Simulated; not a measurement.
Reactions of `C[B](N)[GaH2]`.

Isolated molecules relaxed with PBE0-D4/def2-TZVP; ΔE leaves out vibrations. CCSD(T)/CBS is the MP2 limit (def2-TZVPP, def2-QZVPP) plus CCSD(T) − MP2 in def2-TZVPP, frozen cores. This one scheme is used for every species, atoms too. Functionals use def2-TZVPP. No spin–orbit coupling; open shells (•) take unrestricted orbitals. Spin–orbit coupling would lower the free atoms: a little for B, C; clearly for Ga. For Br, Ga, Se, Ti outer-core shells are correlated without core-valence functions, so the limit isn't a true one: a few kJ/mol of doubt a bond, and 10 to 20 or more in all where bonds break to atoms. Scalar relativity is left out up to krypton. One conformer a species, not always the lowest.

```tsv
reaction	B2PLYP (kJ/mol)	ωB97X-V (kJ/mol)	CCSD(T)/CBS(def2) (kJ/mol)
`C[B](N)[GaH2]` + `C[SeH]` → `C[Se][B](N)[GaH2]` + CH₄	-71	-69	-77
`C[B](N)[GaH2]` + `BN` → `BNB(C)N` + `[GaH3]`	-92	-94	-88
`C[B](N)[GaH2]` + `C[Se][Ti]([Cl])([Cl])[Cl]` → `C[Se][B](N)[GaH2]` + `[CH3][Ti]([Cl])([Cl])[Cl]`	79	49	60
`C[B](N)[GaH2]` + `CNC` → `C[N](C)[GaH2]` + `CBN`	-85	-78	-83
`C[B](N)[GaH2]` + HCl → `CB(N)Cl` + `[GaH3]`	-116	-117	-108
`C[B](N)[GaH2]` + CH₃NH₂ → `CNB(C)N` + `[GaH3]`	-110	-112	-105
`C[B](N)[GaH2]` + `[SiH3]Br` → `CB(N)Br` + `[SiH3][GaH2]`	-34	-35	-32
`C[B](N)[GaH2]` + NH₃ → `CB(N)N` + `[GaH3]`	-108	-108	-99
`C[B](N)[GaH2]` → B• + C• + Ga• + 7 H• + N•	3681	3731	3711
`C[B](N)[GaH2]` + `[SiH3][SiH2]Cl` → `CB(N)[SiH2][SiH3]` + `[Cl][GaH2]`	-53	-55	-50
```

Largest T1 diagnostic: 0.025, for `C[Se][Ti]([Cl])([Cl])[Cl]`.

Wall-clock times of runs on species here (2 to 15 atoms): PBE0-D4/def2-TZVPP single point (24 runs), 0.2 to 12 s each on 2 to 4 threads, plus one NVIDIA H100 GPU for 2 of the runs; PBE0-D4/def2-TZVP vibrational analysis (22 runs), 1.5 s to 5.3 min each on 2 to 4 threads, plus one NVIDIA H100 GPU for 2 of the runs. They ran on various AMD EPYC, Arm Neoverse and Intel Xeon processors (where recorded). Some hosts and some GPUs were shared, so the times are rough. The program was a development build.
